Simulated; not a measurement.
mer-FeBr3(NCMe)3 (C6H9Br3FeN3). Total charge 0; doublet. Geometry PBE-D4/def2-SVP; atoms count from 1.

```xyz
22

Fe   -0.117   -0.338   -0.767
Br    2.140   -1.174   -0.466
Br   -2.316    0.676   -0.668
Br   -0.416   -1.298   -2.919
N     0.133    0.442    0.988
C     0.294    0.908    2.045
C     0.505    1.483    3.360
H     1.532    1.262    3.715
H    -0.220    1.064    4.086
H     0.370    2.583    3.326
N     0.552    1.178   -1.609
C     0.961    2.095   -2.202
C     1.462    3.209   -2.985
H     1.432    2.949   -4.064
H     2.511    3.440   -2.711
H     0.839    4.112   -2.825
N    -0.802   -1.907   -0.044
C    -1.242   -2.916    0.341
C    -1.794   -4.187    0.769
H    -1.981   -4.830   -0.116
H    -2.756   -4.036    1.301
H    -1.089   -4.715    1.442
```

Single mean-field runs in def2-TZVP are fitted with def2-universal-jkfit.

(1) Estimate the Mulliken populations from the PBE0/def2-TZVP orbitals of the program.

(2) Where does the spin sit?

(3) And the Mayer bond orders between heavy atoms (over 0.3)?

Answers

(1) 
| atom | charge (e) | spin (α − β) | d electrons |
| --- | --- | --- | --- |
| Fe1 | -0.34 | 1.12 | 6.55 |
| Br2 | -0.38 | -0.01 | – |
| Br3 | -0.38 | -0.01 | – |
| Br4 | -0.36 | -0.02 | – |
| N5 | 0.19 | -0.02 | – |
| C6 | -0.08 | 0.00 | – |
| C7 | -0.27 | 0.00 | – |
| H8 | 0.18 | 0.00 | – |
| H9 | 0.18 | 0.00 | – |
| H10 | 0.18 | 0.00 | – |
| N11 | 0.29 | -0.02 | – |
| C12 | 0.00 | -0.01 | – |
| C13 | -0.28 | 0.00 | – |
| H14 | 0.19 | 0.00 | – |
| H15 | 0.18 | 0.00 | – |
| H16 | 0.18 | 0.00 | – |
| N17 | 0.29 | -0.02 | – |
| C18 | 0.00 | -0.01 | – |
| C19 | -0.28 | 0.00 | – |
| H20 | 0.19 | 0.00 | – |
| H21 | 0.18 | 0.00 | – |
| H22 | 0.18 | 0.00 | – |
Mulliken values depend strongly on the basis.

(2) Summed by element: Fe 1.12, Br -0.04, N -0.05, C -0.02, H 0.00, of 1 unpaired in all. Largest on single atoms: Fe1 1.12, N5 -0.02, Br4 -0.02.

(3) Fe1–Br2 0.93 (2.43 Å); Fe1–Br3 0.94 (2.42 Å); Fe1–Br4 1.02 (2.38 Å); Fe1–N5 0.57 (1.94 Å); Fe1–N11 0.71 (1.86 Å); Fe1–N17 0.71 (1.86 Å); N5–C6 2.71 (1.17 Å); C6–C7 0.97 (1.45 Å); N11–C12 2.64 (1.17 Å); C12–C13 0.96 (1.45 Å); N17–C18 2.64 (1.17 Å); C18–C19 0.96 (1.45 Å).
